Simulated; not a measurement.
Ideal-gas functions of CH$_{5}$BOS, SMILES `CSBO` at 500 K and 1 bar, from a frequency run at PBE0-D4/def2-TZVP.

Molar mass 75.93 g/mol, point group Cs (symmetry number 1), electronic degeneracy 1, moments of inertia 25.583, 159.174, 181.579 u Å². Harmonic wavenumbers (cm⁻¹, unscaled): 46, 176, 228, 391, 513, 727, 774, 858, 974, 984, 995, 1164, 1344, 1361, 1464, 1480, 2580, 3070, 3159, 3170, 3904.

Use S(trans) = R[1.5 ln M + 2.5 ln T − 1.1517]; rotational temperatures θ = 24.2544 K / I; S(rot) = R[ln(√π/σ · √(T³/θAθBθC)) + 1.5]; for each mode x = 1.438777 ν̃/T, S = R[x/(eˣ − 1) − ln(1 − e⁻ˣ)] and H = RT x/(eˣ − 1); 1 cm⁻¹ = 0.0119627 kJ/mol; R = 8.31446 J/(mol·K).

By hand: the entropy, in J/(mol·K).

Translation 173.6. Rotation: θ = 0.9481, 0.1524, 0.1336 K, giving 111.1. Vibration, mode by mode: 25.13, 14.06, 11.97, 7.76, 5.79, 3.54, 3.19, 2.63, 2.02, 1.98, 1.93, 1.31, 0.86, 0.83, 0.65, 0.63, 0.04, 0.01, 0.01, 0.01, 0.00, in all 84.4. Electronic 0.0. Sum 369.1 J/(mol·K).

By hand: H − E and G − E in kJ/mol, counted from the electronic energy.

Zero-point energy ½ × 29362 × 0.0119627 = 175.6; thermal vibration 21.3; translation, rotation and pV give 4 RT = 16.6. H − E = 213.5 kJ/mol, and G − E = 213.5 − 500 × 369.1/1000 = 28.9 kJ/mol.

Vibration gives 23 % of the entropy, 25.1 J/(mol·K) of it from the mode under 150 cm⁻¹: soft modes count most, and the harmonic formula is weakest for them. The sum counts one conformer and one mirror image; others add a mixing term.

Wall times of runs on this molecule (9 atoms): PBE0-D4/def2-TZVP relaxation, 72 s; PBE0-D4/def2-TZVP vibrational analysis, 1.7 min. They ran on 2 threads of Arm Neoverse V2. The hosts were shared, and the program was a development build.
